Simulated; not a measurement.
Basis sets compared for trans-[VBr2(acac)2]- (C₁₀H₁₄Br₂O₄V⁻). The state is a triplet with charge -1. Geometry PBE-D4/def2-SVP. The program on 2 threads of AMD EPYC 7R13 on a shared host and a share (18 GiB) of an NVIDIA H100 80GB HBM3; times are rough, and most runs start from earlier orbitals.

```xyz
31

V    -0.007    0.001    0.004
Br   -0.527    1.462    1.997
Br    0.512   -1.462   -1.989
O    -1.047   -1.481    0.823
C    -0.609   -2.455    1.524
C    -1.656   -3.468    1.944
C     0.738   -2.632    1.918
C     1.777   -1.727    1.594
C     3.189   -1.997    2.078
O     1.633   -0.659    0.910
H    -1.239   -4.295    2.550
H    -2.450   -2.952    2.523
H    -2.142   -3.886    1.038
H     0.989   -3.511    2.529
H     3.269   -2.916    2.688
H     3.545   -1.129    2.671
H     3.862   -2.081    1.199
O     1.038    1.480   -0.810
C     0.607    2.455   -1.514
C     1.659    3.468   -1.923
C    -0.736    2.631   -1.921
C    -1.778    1.729   -1.602
C    -3.185    1.996   -2.103
O    -1.642    0.664   -0.910
H     1.253    4.283   -2.552
H     2.116    3.903   -1.010
H     2.472    2.949   -2.471
H    -0.981    3.509   -2.537
H    -3.259    2.918   -2.710
H    -3.871    2.073   -1.234
H    -3.529    1.130   -2.706
```

Single mean-field runs in def2-TZVP are fitted with def2-universal-jkfit. At PBE-D4/def2-SVP the highest occupied level of the charge -1 triplet lies above zero (up to 0.07 eV). By energy differences its removal costs 3.83 eV (vertical, to the charge 0 doublet, at CAM-B3LYP-D4/def2-TZVP).

```tsv
level	functions	energy (Eh)	HOMO (eV)	LUMO (eV)	wall time
PBE-D4/def2-SVP	361	-6780.0269	0.07	0.38	12 s
PBE0-D4/def2-SVP	361	-6780.2472	-2.10	1.64	16 s
```

Task: Estimate the rows for PBE-D4/def2-TZVP (with forces), PBE0-D4/def2-TZVP.

Result: 
| level | functions | energy (Eh) | HOMO (eV) | LUMO (eV) | wall time |
| --- | --- | --- | --- | --- | --- |
| PBE-D4/def2-TZVP (with forces) | 659 | -6781.5468 | -0.17 | 0.12 | 13 s |
| PBE0-D4/def2-TZVP | 659 | -6781.7560 | -2.35 | 1.50 | 22 s |
